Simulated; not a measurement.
Results of a calculation; reference values are marked as such.
Species: Es II. Configuration: [Rn] 5f10 6d1 7s1 (not the ground configuration).

Code: a radial shooting solver on a logarithmic mesh with Libxc functionals. Model: scalar-relativistic Kohn-Sham, PBE, spin-polarised, spherical densities, finite nucleus; open shells are filled with parallel spins first (spin-orbit coupling, left out, can overturn this in heavy ions); Fermi nuclear charge, rms radius 5.85 fm (estimated from 0.836 A^(1/3) + 0.57 fm).

Energy parts (eV):
total: -919585.93
kinetic: 1117474.15
electron-nucleus: -2360048.01
Hartree: 337674.02
exchange-correlation: -14686.09

Orbitals (lengths in bohr, moments of r in powers of bohr; r(90%) holds 90 % of the orbital's charge):
| orbital | occ. | eigenvalue (eV) | r(90%) |
|---|---|---|---|
| 1s up | 1 | -138999.0 | 0.0228 |
| 1s down | 1 | -138999.0 | 0.0228 |
| 2s up | 1 | -26759.86 | 0.0802 |
| 2s down | 1 | -26759.82 | 0.0802 |
| 2p up | 3 | -21614.87 | 0.0799 |
| 2p down | 3 | -21614.83 | 0.0799 |
| 3s up | 1 | -6920.795 | 0.195 |
| 3s down | 1 | -6920.231 | 0.195 |
| 3p up | 3 | -5516.231 | 0.207 |
| 3p down | 3 | -5515.630 | 0.207 |
| 3d up | 5 | -4431.082 | 0.195 |
| 3d down | 5 | -4430.602 | 0.195 |
| 4s up | 1 | -1844.536 | 0.406 |
| 4s down | 1 | -1844.168 | 0.406 |
| 4p up | 3 | -1386.994 | 0.446 |
| 4p down | 3 | -1386.689 | 0.446 |
| 4d up | 5 | -973.6994 | 0.472 |
| 4d down | 5 | -973.3556 | 0.471 |
| 4f up | 7 | -553.1685 | 0.476 |
| 4f down | 7 | -552.6230 | 0.476 |
| 5s up | 1 | -431.3303 | 0.814 |
| 5s down | 1 | -429.6195 | 0.813 |
| 5p up | 3 | -285.2698 | 0.930 |
| 5p down | 3 | -283.0968 | 0.928 |
| 5d up | 5 | -144.5721 | 1.10 |
| 5d down | 5 | -142.0503 | 1.10 |
| 5f up | 7 | -16.6647 | 1.76 |
| 5f down | 3 | -14.1047 | 1.78 |
| 6s up | 1 | -69.4793 | 1.80 |
| 6s down | 1 | -67.1149 | 1.80 |
| 6p up | 3 | -35.0353 | 2.31 |
| 6p down | 3 | -33.0451 | 2.32 |
| 6d up | 1 | -8.2572 | 4.25 |
| 6d down | 0 | -6.5945 | 4.30 |
| 7s up | 1 | -10.8637 | 4.85 |
| 7s down | 0 | -9.2363 | 4.87 |

The highest occupied level is 6d up at -8.257 eV. The configuration is held as typed, so some empty levels lie below it. The density falls to 0.001 e/bohr^3 at r = 4.51 bohr.

Cost: the calculation behind this needed 0.49 s on one thread (processor not recorded).
